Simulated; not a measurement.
A set of 12 reactions (group exchange), with CCSD(T)/CBS values in kJ/mol:

| reaction | ΔE |
| --- | --- |
| `CC[SiH2][AlH2]` + `[CH3][GaH2]` → `[AlH2][CH2][GaH2]` + `CC[SiH3]` | -27.0 |
| `[NH2][Ga]([F])[F]` + `NC#C[SiH3]` → `[F][Ga]([F])[SiH3]` + `NC#CN` | 119.0 |
| `O=CC([SiH3])[SeH]` + `[Cl][SnH2][Cl]` → `[Cl][SnH]([Cl])[SeH]` + `O=CC[SiH3]` | -123.6 |
| `F[SiH2]N[SiH2]Cl` + `COC(C)C` → `CC(C)O[SiH2]Cl` + `CN[SiH2]F` | -44.9 |
| `F[SiH2]C(Cl)Br` + `[CH3][SnH3]` → `F[SiH2][SnH3]` + `CC(Cl)Br` | -5.4 |
| `F[SiH2]N[SiH2]Cl` + `CC(F)(F)CF` → `CC(F)(F)[SiH2]F` + `FCN[SiH2]Cl` | 132.5 |
| `CC([SiH3])=S` + `BC` → `CBC(C)=S` + SiH₄ | -41.3 |
| `O=[C](S)[GaH2]` + `C#C` → `C#CC(=O)S` + `[GaH3]` | 15.8 |
| `[PH2][Al]1[BH][CH2]1` + `CNCO` → `CNP` + `O[CH2][Al]1[BH][CH2]1` | 72.3 |
| `O=CC([SiH3])[SeH]` + `OC(F)[SiH3]` → `OC(F)([SiH3])[SeH]` + `O=CC[SiH3]` | 3.7 |
| `SB[SiH2][SeH]` + `C[SiH3]` → `[SiH3]C[SiH2][SeH]` + `BS` | -16.3 |
| `CC(F)CCl` + CH₄ → `CCC(C)F` + HCl | -16.6 |

Calculated with an electronic-structure code (gas phase, PBE0-D4/def2-TZVP geometries, no zero-point term in ΔE). CCSD(T)/CBS is the MP2 limit (def2-TZVPP, def2-QZVPP) plus CCSD(T) − MP2 in def2-TZVPP, frozen cores. This one scheme is used for every species. DFT in def2-TZVPP. B3LYP here is the variant with VWN-RPA as its local correlation; programs differ in this. Elements past krypton have def2 core potentials. For Br, Ga, Se, Sn outer-core shells are correlated without core-valence functions, which leaves a few kJ/mol of doubt a bond. Scalar relativity is left out up to krypton. One conformer a species, not always the lowest. Close contacts that the SMILES don't draw, and that count in the energies: S···B 2.24 Å in `CBC(C)=S`; H···Al 1.98 Å in `[PH2][Al]1[BH][CH2]1`; H···Al 1.99 Å in `O[CH2][Al]1[BH][CH2]1`.

(1) Give the mean, mean absolute and largest difference (level minus CCSD(T)/CBS, kJ/mol) for: PBE-D4, r2SCAN-D4, B3LYP-D4, ωB97X-V, ωB97M-V, B2PLYP, PBE, r2SCAN, PBE0, HF/def2-TZVPP, SCS-MP2/def2-TZVPP, CCSD/def2-TZVPP, CCSD(T)/def2-TZVPP, CCSD/CBS(def2). (Best estimate.)

The largest T1 diagnostic in the set is 0.018, for `CBC(C)=S` (customary mark 0.02).

CCSD(T)/CBS is a level of theory with its own doubt, and the functionals carry their triple-zeta basis error, so these figures describe this set and don't rank the functionals.

Results:

(1) The calculation gave: 
| level | mean | mean absolute | largest |
| --- | --- | --- | --- |
| PBE-D4 | -5.3 | 12.6 | -40.7 |
| r2SCAN-D4 | -3.5 | 7.0 | -16.5 |
| B3LYP-D4 | -4.3 | 6.5 | -23.2 |
| ωB97X-V | -3.1 | 5.1 | -16.9 |
| ωB97M-V | -3.6 | 4.5 | -14.4 |
| B2PLYP | -2.5 | 3.6 | -10.5 |
| PBE | -5.6 | 13.0 | -41.5 |
| r2SCAN | -3.5 | 7.1 | -16.7 |
| PBE0 | -4.4 | 9.6 | -32.0 |
| HF/def2-TZVPP | -1.3 | 6.7 | 18.1 |
| SCS-MP2/def2-TZVPP | 0.6 | 4.9 | 14.2 |
| CCSD/def2-TZVPP | 0.4 | 2.3 | -6.2 |
| CCSD(T)/def2-TZVPP | 0.8 | 2.6 | 9.2 |
| CCSD/CBS(def2) | -0.4 | 1.6 | 5.0 |

Wall times of runs on species here (2 to 15 atoms): PBE-D4/def2-TZVPP single point (45 runs), 0.25 to 11 s each on 2 to 4 threads, plus one NVIDIA H100 GPU for one of the runs; B3LYP-D4/def2-TZVPP single point (45 runs), 0.25 to 13 s each on 2 to 4 threads, plus one NVIDIA H100 GPU for one of the runs; B97M-V/def2-TZVPP single point (37 runs), 0.7 to 14 s each on 2 to 4 threads; CCSD(T)/def2-QZVPP single point (7 runs), 0.95 to 29 s each on 2 threads, plus one NVIDIA H100 GPU for one of the runs; PBE0-D4/def2-TZVP relaxation (45 runs), 0.65 s to 2.9 min each on 2 to 4 threads, plus one NVIDIA H100 GPU for one of the runs; PBE0-D4/def2-TZVP vibrational analysis (37 runs), 1.5 s to 3.8 min each on 2 to 4 threads. They ran on various AMD EPYC, Arm Neoverse and Intel Xeon processors (where recorded). Some hosts and some GPUs were shared with other jobs. The program was a development build.
